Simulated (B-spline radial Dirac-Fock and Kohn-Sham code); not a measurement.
## How the levels of dubnium move as electrons are removed

Calculated with an atomic code on a B-spline grid, using Dirac-Fock ΔSCF + Breit + QED. Each ion is free and in its tabulated ground configuration. Correlation energy is missing from these numbers.

Reference: Db, [Rn] 5f14 6d3 7s2, with L1 31890.7 eV, M1 8461.8 eV, N2 2140.1 eV, N3 1638.9 eV, N7 732.4 eV, Kα1 (K-L3) 137333.8 eV, Kβ1 (K-M3) 154530.8 eV, Lℓ (L3-M1) 14934.6 eV. Shifts from it, in eV (a dash: the subshell is empty, belongs to an open shell averaged over j, or its hole state is left out as unreliable):

```csv
ion,configuration,L1,M1,N2,N3,N7,Kα1,Kβ1,Lℓ
Db⁺,[Rn] 5f14 6d2 7s2,+10.1,+10.1,+10.0,+10.0,+10.0,-0.07,-0.02,+0.03
Db²⁺,[Rn] 5f14 6d2 7s1,+19.3,+19.2,+19.2,+19.2,+19.2,-0.02,+0.04,+0.08
Db³⁺,[Rn] 5f14 6d2,+29.4,+29.3,+29.3,+29.3,+29.3,+0.10,+0.20,+0.13
Db⁴⁺,[Rn] 5f14 6d1,+42.8,+42.6,+42.5,+42.6,+42.6,+0.06,+0.25,+0.22
Db⁵⁺,[Rn] 5f14,+57.2,+56.9,+56.8,+56.8,+56.8,+0.01,+0.33,+0.33
Db²⁷⁺,[Xe] 4f14 5d10,+741.3,+742.1,+725.2,+720.1,+720.8,-1.42,-0.41,-0.40
Db²⁸⁺,[Xe] 4f14 5d9,+789.8,+788.8,+769.4,+763.7,+764.7,-1.26,+1.79,+1.36
Db²⁹⁺,[Xe] 4f14 5d8,+839.0,+836.1,+814.2,+807.9,+809.1,-1.08,+4.10,+3.20
Db³⁰⁺,[Xe] 4f14 5d7,+889.1,+884.2,+859.6,+852.7,+854.0,-0.87,+6.52,+5.12
Db³¹⁺,[Xe] 4f14 5d6,+939.9,+932.9,+905.5,+898.0,+899.5,-0.65,+9.06,+7.13
```

Over this range L1 (2s) moves by +939.9 eV and Kα1 by -0.7 eV: a line is a difference of two levels that shift in the same direction.
